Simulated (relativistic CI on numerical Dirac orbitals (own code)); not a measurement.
Method of calculation: Dirac-Coulomb-Breit CI, KLI orbitals optimised for each configuration, a model potential for QED, unscaled Slater integrals (own radial code, finite nucleus).

Configuration list (outside the closed core 1s2): 2s²2p⁴, 2s2p⁵, 2p⁶, 2s²2p³3s, 2s²2p³3p, 2p⁵3s, 2s²2p³3d, 2p⁵3p, 2p⁵3d, 2s2p⁴3s, 2s2p⁴3p, 2s2p⁴3d, 2s²2p³4s, 2s²2p³4p, 2s²2p³4d, 2s²2p³4f, 2s²2p²3s², 2s²2p²3s3p, 2s²2p³5s, 2s²2p²3s3d, 2s²2p³5p, 2s²2p²3p², 2s²2p³5d, 2s²2p³5f, 2s²2p³5g, 2s2p⁴4s, 2s²2p²3p3d, 2s2p⁴4p, 2s2p³3s², 2s2p⁴4d, 2s²2p²3d², 2s2p⁴4f, 2s2p³3s3p, 2s2p³3s3d, 2s2p³3p², 2s2p³3p3d. Levels of other configurations are missing.

At this charge energies of transitions that change n are usually good to better than 1 %, and those within a shell (Δn = 0) to a few per cent.

Outline of the computed level scheme of Pa LXXXIV. Lowest level of each configuration: 2s²2p⁴ ³P2 at 0.0 eV; 2s2p⁵ ³P°2 at 4315.6 eV; 2p⁶ ¹S0 at 8796.5 eV; 2s²2p³3s ³P°2 at 13012.4 eV; 2s²2p³3p ³P1 at 13185.9 eV; 2s²2p³3d ³D°2 at 14417.4 eV; 2s2p⁴3s ⁵P3 at 17236.3 eV; 2s2p⁴3p ³D°3 at 17418.5 eV.

Some strong electric-dipole decays among the lowest 45 levels: 2s²2p³3d ³D°3 → 2s²2p⁴ ³P2 (5.5e+15 s⁻¹); 2s²2p³3d ³D°1 → 2s²2p⁴ ¹S0 (3.4e+15 s⁻¹); 2s²2p³3d ³D°2 → 2s²2p⁴ ³P2 (2.5e+15 s⁻¹); 2s2p⁴3p ³D°3 → 2s²2p⁴ ³P2 (1.3e+15 s⁻¹); 2s²2p³3d ³D°1 → 2s²2p⁴ ³P2 (6.4e+14 s⁻¹); 2s2p⁴3s ³P2 → 2s2p⁵ ³P°2 (6.1e+14 s⁻¹); 2s²2p³3s ¹D°2 → 2s²2p⁴ ¹D2 (6.1e+14 s⁻¹); 2s²2p³3s ³S°1 → 2s²2p⁴ ³P1 (5.8e+14 s⁻¹).

LS names give the leading component of a level, which can be under half, so a name can repeat, a term be missing and a line seem to break the LS rules.

The calculation behind this took 4.3 s of wall time on one thread (processor not recorded).
